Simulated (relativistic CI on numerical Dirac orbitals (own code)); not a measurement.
# Mc⁴⁶⁺: sensitivity of the levels to the model

Base calculation: Dirac-Coulomb-Breit CI, KLI orbitals optimised for each configuration, model QED (radiative potential, 1s self-energy scaled to tabulated hydrogen-like ionisation energies up to Z = 110 and extrapolated), unscaled Slater integrals.

Configuration list (outside the closed core [Kr] 4d10 4f14): 5s2.5p6.5d, 5s2.5p6.5f, 5s2.5p5.5d2, 5s2.5p6.5g, 5s2.5p5.5d.5f, 5s2.5p6.6s, 5s.5p6.5d2, 5s2.5p5.5d.5g, 5s2.5p6.6p, 5s.5p6.5d.5f, 5s2.5p6.6d, 5s2.5p5.5d.6s, 5p6.5d3, 5p5.5d4, 5p5.5d3.5f. Double excitations out of closed p, d and f shells are left out; levels of such configurations are missing from the list, as are those of other unlisted configurations, and high levels can miss mixing partners. These lack a partner that the ground configuration has and come out too high: 5s2.5p5.5d.5g, 5s2.5p5.5d.6s.

Variants: (1) Breit term removed. Shifts of the energy above 5s2.5p6.5d 2D_3/2, in eV, for the lowest level and the first level of each name with at least 55 % of one term (blank where a level changes its place among those of its configuration and J or its character, or is not in the variant):

```csv
Level,Base,Δ(1)
5s2.5p6.5d 2D_3/2,0.000,0.000
5s2.5p6.5d 2D_5/2,49.287,+0.710
5s2.5p5.5d2 4D°_1/2,175.642,+0.447
5s2.5p5.5d2 4G°_9/2,223.217,+1.201
5s2.5p5.5d2 2H°_11/2,227.340,+1.263
5s2.5p5.5d2 2G°_9/2,234.747,+1.200
5s2.5p5.5d2 2F°_5/2,242.704,+1.168
5s2.5p5.5d2 2P°_1/2,253.015,+1.115
5s2.5p5.5d2 4G°_11/2,272.206,+1.928
5s2.5p6.5f 2F°_5/2,285.454,+1.268
5s2.5p6.5f 2F°_7/2,302.019,+1.721
5s2.5p6.6s 2S_1/2,378.010,+0.194
5s2.5p6.6p 2P°_1/2,438.403,-0.671
5s2.5p5.5d.5f 4G_5/2,439.602,+1.660
```

At this charge energies of transitions that change n are usually good to better than 1 %, and those within a shell (Δn = 0) to a few per cent.

Ionisation energy from the two ground configurations alone: base 1822.76 eV; Breit term removed 1824.56 eV.

LS names give the leading component of a level, which can be under half, so a name can repeat, a term be missing and a line seem to break the LS rules.

Of two timed runs behind this, the shorter needed 1.7 s of wall time and the longer 1.9 s, on one thread of Intel Xeon Platinum 8488C (Sapphire Rapids). The hosts were shared with other jobs, which can slow a run.
